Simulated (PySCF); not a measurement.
Anions B-XY (charge −1), Y = methyl. Values are given for the triplet states only, which need not be the ground states. Isolated molecules, 0 K electronic values unless said otherwise. Strings in code marks are SMILES.

Computed with PBE-D3(BJ)/def2-TZVPD // B3LYP-D3(BJ)/def2-TZVPD (PySCF). All the orbital energies are positive: at this level the highest electron is unbound and is held in only by the finite basis, so the values depend on the basis and do not give detachment energies.

```csv
species,highest occupied spin orbital (eV)
"X = methyl, multiplicity 3 (`C[B-]C`)",3.08
"X = fluoro, multiplicity 3 (`[B-](F)C`)",3.46
"X = chloro, multiplicity 1 (`[B-](Cl)C`)",–
"X = chloro, multiplicity 3 (`C[B-]Cl`)",2.84
"X = hydroxy, multiplicity 3 (`[B-](C)O`)",2.25
"X = amino, multiplicity 3 (`C[B-]N`)",2.23
"X = cyano, multiplicity 3 (`C[B-]C#N`)",1.78
"X = boryl, multiplicity 1 (`B[B-]C`)",–
"X = ethynyl, multiplicity 3 (`C#C[B-]C`)",1.78
"X = vinyl, multiplicity 3 (`C=C[B-]C`)",2.05
"X = isocyano, multiplicity 3 (`[C-]#[N+][B-]C`)",2.07
"X = AlH2, multiplicity 3 (`C[B-][AlH2]`)",1.51
```
